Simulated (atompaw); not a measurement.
## How hard is this Pr PAW (atompaw) potential?

```json
{"Element": "praseodymium (Pr)", "Generator": "atompaw 4.2.0.5", "Type": "PAW", "Functional": "PBE", "Relativity": "scalar-relativistic", "Frozen core": "[Kr] 4d10", "Valence charge": "13", "Reference configuration": "4f2 5s2 5p6 5d1 6s2 6p0", "Partial waves": "5s (bound); 6s (bound); 5p (bound); 6p (bound, empty); 5d (bound); 5d channel at 1.45 Ry; 4f (bound); 4f channel at 1.65 Ry", "Local potential": "bessel scheme, radius 2.95 bohr", "Core correction": "smooth core density matched at 2.20 bohr", "Augmentation charge": "sinc compensation charge, radius 2.80 bohr; PAW radius 3.00 bohr; waves and projectors: bloechl"}
```

The pseudo-atom Hamiltonian at the reference potential is diagonalised in spherical Bessel functions j_l(qr) that vanish at 20 bohr, with q² up to the cutoff. All-electron valence levels (Ry): 5s -3.0993, 6s -0.2798, 5p -1.7620, 6p -0.0988, 5d -0.2205, 4f -0.4568.

**Question.** How do the lowest levels (Ry) of each channel move with the cutoff, and are there ghosts?

**Answer.**

```
cutoff (Ry)     s #1     s #2     p #1     p #2     d #1    d #2     f #1    f #2  Σ f·Δε (mRy)
          8  -3.0641  -0.2781  -1.6784  -0.0896  -0.1961  0.0434  -0.2404  0.0922        1032.8
         12  -3.0959  -0.2797  -1.7483  -0.0972  -0.2166  0.0419  -0.3955  0.0919         215.6
         18  -3.0992  -0.2798  -1.7612  -0.0987  -0.2203  0.0416  -0.4433  0.0918          31.9
         25  -3.0993  -0.2798  -1.7619  -0.0988  -0.2205  0.0416  -0.4545  0.0917           4.9
         35  -3.0993  -0.2798  -1.7620  -0.0988  -0.2205  0.0416  -0.4567  0.0916           0.3
         45  -3.0993  -0.2798  -1.7620  -0.0988  -0.2205  0.0416  -0.4568  0.0916           0.0
        400  -3.0993  -0.2798  -1.7620  -0.0988  -0.2205  0.0416  -0.4568  0.0916           0.0
```

Result: no extra level below or beside the all-electron valence levels (s, p, d, f tested); 10 mRy is reached at 25 Ry and 1 mRy at 35 Ry.

The atompaw run behind this needed 22 s on one thread (processor not recorded).
